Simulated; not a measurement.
Gas-phase electronic energies from the program, PBE0-D4/def2-TZVP geometries. CBS: MP2 limit from def2 TZ/QZ plus the TZ coupled-cluster correction, frozen cores. This one scheme is used for every species. Functionals use def2-TZVPP. Each species was taken in one conformer, which may not be the lowest.

Consider the formal exchange of groups at a C–N bond: `CC(C)NC(C)C` + `BC` → `CBC(C)C` + `CC(C)N`.

Q: Is it downhill or uphill in electronic energy at CCSD(T)/CBS, and by how much? (Estimate.)

A: the program gave: Downhill: ΔE = -53.1 kJ/mol.

Q: What do these levels give: BLYP-D4, r2SCANh-D4, CAM-B3LYP-D4, ωB97X-V, PBE, BLYP, r2SCANh, LC-ωPBE, MP2/def2-SVP, CCSD/def2-SVP, SCS-MP2/def2-TZVPP, CCSD/CBS(def2)? (Estimate.)

A: the program gave: BLYP-D4 -52.8, r2SCANh-D4 -56.4, CAM-B3LYP-D4 -51.7, ωB97X-V -50.9, PBE -61.8, BLYP -60.7, r2SCANh -58.3, LC-ωPBE -59.1, MP2/def2-SVP -43.0, CCSD/def2-SVP -43.0, SCS-MP2/def2-TZVPP -50.3, CCSD/CBS(def2) -54.5 kJ/mol.

Largest T1 diagnostic among the species: 0.009.

Leaving LDA and LC-ωPBE aside and taking each functional with its dispersion term where it has one, the values, not all of them listed here, spread over 6.7 kJ/mol, from PBE-D4 to ωB97X-V. LDA lies +8.5 kJ/mol from PBE without D4. At CCSD(T), def2-SVP lies +11.8 kJ/mol from the extrapolated value and def2-TZVPP +2.1 kJ/mol. The D4 term adds +6.0 kJ/mol with B3LYP and +3.9 kJ/mol with PBE0; it sums over pairs of atoms, weighted by their polarisabilities, and B3LYP, whose exchange is more repulsive, gets the larger term.

B3LYP here is the variant with VWN-RPA as its local correlation; programs differ in this.

Wall times of runs on species here (7 to 22 atoms): PBE0-D4/def2-TZVPP single point (4 runs), 1.3 to 16 s each on 2 to 4 threads, plus one NVIDIA H100 GPU for one of the runs; PBE0-D4/def2-TZVP vibrational analysis (3 runs), 38 s to 4.8 min each on 2 to 4 threads, plus one NVIDIA H100 GPU for one of the runs. They ran on AMD EPYC 7R13 or Arm Neoverse V2 (where recorded). Some hosts and some GPUs were shared, so the times are rough. The program was a development build.
